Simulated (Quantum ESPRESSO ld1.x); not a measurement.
ld1.x (Quantum ESPRESSO 7.5) input

```
 &input
    atom='Cm',
    iswitch=1,
    rel=1,
    lsd=1,
    dft='PW',
    config='[Rn] 5f6 6d1 7s2 7p1',
    verbosity='high',
    prefix='ld1',
    max_out_wfc=37,
    file_charge='ld1.rho',
 /
```

Command: `OMP_NUM_THREADS=1 ld1.x < ld1.in > ld1.out`

It prints:

```
     Program LD1 v.7.5 starts

     --------------------------- All-electron run ----------------------------

     scalar relativistic calculation

     atomic number is 96.00
     dft =PW   lsd =1 sic =0 latt =0  beta=0.20 tr2=1.0E-14
     Exchange-correlation= PW
                           (   1   4   0   0   0   0   0)
     mesh =2147 r(mesh) =  99.84828 a.u. xmin = -8.00 dx = 0.00800
     1 Ry =  13.60569312 eV, c = 137.03599908

     n l     nl                  e(Ry)          e(Ha)          e(eV)
     1 0     1S 1( 1.00)   -9473.860618514   -4736.930309257-128898.4402655
     2 0     2S 1( 1.00)   -1801.516137736    -900.758068868 -24510.8757262
     2 1     2P 1( 3.00)   -1472.002109371    -736.001054686 -20027.6089765
     3 0     3S 1( 1.00)    -461.697933486    -230.848966743  -6281.7203985
     3 1     3P 1( 3.00)    -371.255559456    -185.627779728  -5051.1892122
     4 0     4S 1( 1.00)    -121.139487921     -60.569743961  -1648.1866977
     4 1     4P 1( 3.00)     -91.670257507     -45.835128753  -1247.2373921
     3 2     3D 1( 5.00)    -298.269058590    -149.134529295  -4058.1572793
     5 0     5S 1( 1.00)     -28.168257393     -14.084128697   -383.2486659
     5 1     5P 1( 3.00)     -18.843223619      -9.421611809   -256.3751180
     4 2     4D 1( 5.00)     -63.942884257     -31.971442129   -869.9872606
     6 0     6S 1( 1.00)      -4.674918928      -2.337459464    -63.6055123
     5 2     5D 1( 5.00)      -9.552939540      -4.776469770   -129.9743638
     4 3     4F 1( 7.00)     -35.189230217     -17.594615108   -478.7738676
     6 1     6P 1( 3.00)      -2.364380848      -1.182190424    -32.1690402
     5 3     5F 1( 6.00)      -1.087150349      -0.543575174    -14.7914340
     6 2     6D 1( 1.00)      -0.405129174      -0.202564587     -5.5120632
     7 0     7S 1( 1.00)      -0.506649179      -0.253324589     -6.8933133
     7 1     7P 1( 1.00)      -0.173506146      -0.086753073     -2.3606714
     1 0     1S 2( 1.00)   -9473.860458040   -4736.930229020-128898.4380822
     2 0     2S 2( 1.00)   -1801.511508440    -900.755754220 -24510.8127414
     2 1     2P 2( 3.00)   -1471.997769167    -735.998884584 -20027.5499250
     3 0     3S 2( 1.00)    -461.643121237    -230.821560619  -6280.9746399
     3 1     3P 2( 3.00)    -371.198485141    -185.599242571  -5050.4126766
     4 0     4S 2( 1.00)    -121.097937404     -60.548968702  -1647.6213741
     4 1     4P 2( 3.00)     -91.631599030     -45.815799515  -1246.7114168
     3 2     3D 2( 5.00)    -298.222312527    -149.111156263  -4057.5212667
     5 0     5S 2( 1.00)     -27.987237163     -13.993618581   -380.7857602
     5 1     5P 2( 3.00)     -18.618442094      -9.309221047   -253.3168096
     4 2     4D 2( 5.00)     -63.900284920     -31.950142460   -869.4076671
     6 0     6S 2( 1.00)      -4.425877766      -2.212938883    -60.2171347
     5 2     5D 2( 5.00)      -9.291868921      -4.645934460   -126.4223171
     4 3     4F 2( 7.00)     -35.130401116     -17.565200558   -477.9734569
     6 1     6P 2( 3.00)      -2.167646527      -1.083823264    -29.4923334
     5 3     5F 2( 0.00)      -0.824548266      -0.412274133    -11.2185507
     6 2     6D 2( 0.00)      -0.297329631      -0.148664816     -4.0453757
     7 0     7S 2( 1.00)      -0.432054571      -0.216027286     -5.8784019
     7 1     7P 2( 0.00)      -0.126898183      -0.063449092     -1.7265377

     final scf error:  7.3E-15 reached in  42 iterations

     Etot =  -62420.556286 Ry,  -31210.278143 Ha, -849274.933391 eV
     Total magnetization:    8.00 Bohr mag.

     Ekin =   74968.707361 Ry,   37484.353681 Ha, 1020001.226185 eV
     Encl = -159412.135090 Ry,  -79706.067545 Ha,-2168912.590117 eV
     Eh   =   23012.301951 Ry,   11506.150975 Ha,  313098.318392 eV
     Exc  =    -989.430507 Ry,    -494.715254 Ha,  -13461.887851 eV

     normalization and overlap integrals

     s(1S/1S) =  1.000000  <r> =   0.0128  <r2> =    0.0002  r(max) =   0.0075
     s(1S/2S) = -0.060417
     s(1S/3S) = -0.026311
     s(1S/4S) = -0.013456
     s(1S/5S) = -0.006905
     s(1S/6S) = -0.003171
     s(1S/7S) = -0.001106
     s(2S/2S) =  1.000000  <r> =   0.0537  <r2> =    0.0034  r(max) =   0.0450
     s(2S/3S) = -0.017488
     s(2S/4S) = -0.008496
     s(2S/5S) = -0.004305
     s(2S/6S) = -0.001971
     s(2S/7S) = -0.000687
     s(2P/2P) =  1.000000  <r> =   0.0507  <r2> =    0.0032  r(max) =   0.0390
     s(2P/3P) = -0.012977
     s(2P/4P) = -0.006022
     s(2P/5P) = -0.002929
     s(2P/6P) = -0.001204
     s(2P/7P) = -0.000340
     s(3S/3S) =  1.000000  <r> =   0.1386  <r2> =    0.0220  r(max) =   0.1284
     s(3S/4S) = -0.006343
     s(3S/5S) = -0.003083
     s(3S/6S) = -0.001399
     s(3S/7S) = -0.000487
     s(3P/3P) =  1.000000  <r> =   0.1439  <r2> =    0.0241  r(max) =   0.1326
     s(3P/4P) = -0.005151
     s(3P/5P) = -0.002403
     s(3P/6P) = -0.000979
     s(3P/7P) = -0.000276
     s(4S/4S) =  1.000000  <r> =   0.2988  <r2> =    0.1007  r(max) =   0.2858
     s(4S/5S) = -0.002279
     s(4S/6S) = -0.001005
     s(4S/7S) = -0.000348
     s(4P/4P) =  1.000000  <r> =   0.3240  <r2> =    0.1191  r(max) =   0.3072
     s(4P/5P) = -0.001821
     s(4P/6P) = -0.000723
     s(4P/7P) = -0.000203
     s(3D/3D) =  1.000000  <r> =   0.1312  <r2> =    0.0201  r(max) =   0.1086
     s(3D/4D) = -0.003787
     s(3D/5D) = -0.001577
     s(3D/6D) = -0.000440
     s(5S/5S) =  1.000000  <r> =   0.6127  <r2> =    0.4196  r(max) =   0.5825
     s(5S/6S) = -0.000682
     s(5S/7S) = -0.000233
     s(5P/5P) =  1.000000  <r> =   0.6923  <r2> =    0.5377  r(max) =   0.6516
     s(5P/6P) = -0.000482
     s(5P/7P) = -0.000134
     s(4D/4D) =  1.000000  <r> =   0.3353  <r2> =    0.1293  r(max) =   0.3096
     s(4D/5D) = -0.001340
     s(4D/6D) = -0.000366
     s(6S/6S) =  1.000000  <r> =   1.3236  <r2> =    1.9547  r(max) =   1.2259
     s(6S/7S) = -0.000133
     s(5D/5D) =  1.000000  <r> =   0.8031  <r2> =    0.7316  r(max) =   0.7288
     s(5D/6D) = -0.000237
     s(4F/4F) =  1.000000  <r> =   0.3276  <r2> =    0.1251  r(max) =   0.2660
     s(4F/5F) = -0.000712
     s(6P/6P) =  1.000000  <r> =   1.6322  <r2> =    2.9938  r(max) =   1.4618
     s(6P/7P) = -0.000070
     s(5F/5F) =  1.000000  <r> =   1.1653  <r2> =    1.6353  r(max) =   0.9118
     s(6D/6D) =  1.000000  <r> =   2.6195  <r2> =    8.0501  r(max) =   2.0619
     s(7S/7S) =  1.000000  <r> =   3.4514  <r2> =   13.4156  r(max) =   3.0031
     s(7P/7P) =  1.000000  <r> =   5.0032  <r2> =   28.4893  r(max) =   4.2024
     s(1S/1S) =  1.000000  <r> =   0.0128  <r2> =    0.0002  r(max) =   0.0075
     s(1S/2S) = -0.060417
     s(1S/3S) = -0.026312
     s(1S/4S) = -0.013453
     s(1S/5S) = -0.006926
     s(1S/6S) = -0.003137
     s(1S/7S) = -0.001062
     s(2S/2S) =  1.000000  <r> =   0.0537  <r2> =    0.0034  r(max) =   0.0450
     s(2S/3S) = -0.017489
     s(2S/4S) = -0.008494
     s(2S/5S) = -0.004319
     s(2S/6S) = -0.001950
     s(2S/7S) = -0.000660
     s(2P/2P) =  1.000000  <r> =   0.0507  <r2> =    0.0032  r(max) =   0.0390
     s(2P/3P) = -0.012978
     s(2P/4P) = -0.006021
     s(2P/5P) = -0.002941
     s(2P/6P) = -0.001177
     s(2P/7P) = -0.000311
     s(3S/3S) =  1.000000  <r> =   0.1386  <r2> =    0.0220  r(max) =   0.1284
     s(3S/4S) = -0.006342
     s(3S/5S) = -0.003093
     s(3S/6S) = -0.001384
     s(3S/7S) = -0.000468
     s(3P/3P) =  1.000000  <r> =   0.1439  <r2> =    0.0241  r(max) =   0.1326
     s(3P/4P) = -0.005151
     s(3P/5P) = -0.002413
     s(3P/6P) = -0.000958
     s(3P/7P) = -0.000253
     s(4S/4S) =  1.000000  <r> =   0.2988  <r2> =    0.1007  r(max) =   0.2858
     s(4S/5S) = -0.002286
     s(4S/6S) = -0.000994
     s(4S/7S) = -0.000334
     s(4P/4P) =  1.000000  <r> =   0.3240  <r2> =    0.1191  r(max) =   0.3072
     s(4P/5P) = -0.001828
     s(4P/6P) = -0.000707
     s(4P/7P) = -0.000186
     s(3D/3D) =  1.000000  <r> =   0.1312  <r2> =    0.0201  r(max) =   0.1086
     s(3D/4D) = -0.003787
     s(3D/5D) = -0.001584
     s(3D/6D) = -0.000409
     s(5S/5S) =  1.000000  <r> =   0.6114  <r2> =    0.4179  r(max) =   0.5825
     s(5S/6S) = -0.000677
     s(5S/7S) = -0.000225
     s(5P/5P) =  1.000000  <r> =   0.6906  <r2> =    0.5351  r(max) =   0.6516
     s(5P/6P) = -0.000474
     s(5P/7P) = -0.000124
     s(4D/4D) =  1.000000  <r> =   0.3352  <r2> =    0.1292  r(max) =   0.3096
     s(4D/5D) = -0.001346
     s(4D/6D) = -0.000341
     s(6S/6S) =  1.000000  <r> =   1.3331  <r2> =    1.9842  r(max) =   1.2259
     s(6S/7S) = -0.000126
     s(5D/5D) =  1.000000  <r> =   0.8012  <r2> =    0.7286  r(max) =   0.7288
     s(5D/6D) = -0.000222
     s(4F/4F) =  1.000000  <r> =   0.3275  <r2> =    0.1249  r(max) =   0.2660
     s(4F/5F) = -0.000705
     s(6P/6P) =  1.000000  <r> =   1.6560  <r2> =    3.0854  r(max) =   1.4735
     s(6P/7P) = -0.000063
     s(5F/5F) =  1.000000  <r> =   1.1890  <r2> =    1.7218  r(max) =   0.9118
     s(6D/6D) =  1.000000  <r> =   2.7719  <r2> =    9.1096  r(max) =   2.1290
     s(7S/7S) =  1.000000  <r> =   3.5633  <r2> =   14.3442  r(max) =   3.0761
     s(7P/7P) =  1.000000  <r> =   5.3735  <r2> =   33.1578  r(max) =   4.4090

     ------------------------ End of All-electron run ------------------------
```

Run on one thread of a shared host, so times are rough (Intel(R) Xeon(R) Processor @ 2.60GHz): 1.1 s of CPU time, 2.3 s wall, 42 iterations on 2147 mesh points.
